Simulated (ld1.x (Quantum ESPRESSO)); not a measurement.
# Pseudopotential generation for americium (Am): TM, revPBE, fully relativistic.

```
Element                 : americium (Am)
Generator               : ld1.x (Quantum ESPRESSO) 7.5
Type                    : norm-conserving Troullier–Martins (Kleinman–Bylander form)
Functional              : revPBE
Relativity              : fully relativistic
Frozen core             : [Xe] 4f14 5d10 6s2
Valence charge          : 15
Reference configuration : 5f7 6p6 6d0 7s2 7p0
Partial waves           : 7s (bound): rc 3.10 bohr; 6p (bound): rc 2.15 bohr; 6d (bound, empty): rc 4.20 bohr; 5f (bound): rc 1.35 bohr
Local potential         : all-electron potential smoothed inside 2.70 bohr (lloc = -1)
Core correction         : a·sin(br)/r model core inside 0.80 bohr
```

Open shells are filled in proportion to 2j + 1 (rel_dist='average').

All-electron outer shells of the reference configuration (revPBE, scalar-relativistic, ld1.x):

```csv
shell,level (eV),outermost node (bohr),outermost maximum (bohr)
5d,-111.13,0.41,0.75
6s,-50.79,0.73,1.26
6p,-22.84,0.83,1.52
7s,-3.81,1.66,3.43
5f,-2.50,0.41,0.96
6d,-1.12,1.01,2.45
7p,-0.93,2.15,5.19
```

(1) What does a ghost test show?

Results:

(1) Ghost states, extra bound levels that the all-electron valence spectrum of the same l lacks: p3/2 at -93.1 eV, s at -25.3 eV. A true bound ghost makes a file unfit for plane-wave use.

Its largest configuration-test error is -1260 meV (5f5 6p6 6d0 7s0 7p0), which is poor. 1 of 7 tests not solved or not reliable.

Cost: the calculation behind this took 4.5 s on one thread (processor not recorded).
